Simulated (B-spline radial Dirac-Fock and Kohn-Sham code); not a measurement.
Calculated with a radial atomic solver, using Dirac-Fock ΔSCF + Breit + QED. Free neutral atoms up to Cf, the lines Kα1, Kβ1, Lα1, Lβ1, Lβ2, Lγ1, Lℓ and Mα1 where both subshells are closed (so no Lα of most 3d metals and no Mα of most lanthanides); Na, Y were not searched.

Q: Pu Lβ1 is computed at 18292.6 eV. Which of the searched lines of other elements lie within 150 eV and could overlap it in an energy-dispersive spectrum?

A: Tc Kα1 at 18365.5 eV (+73); Ac Lγ1 at 18401.2 eV (+109).
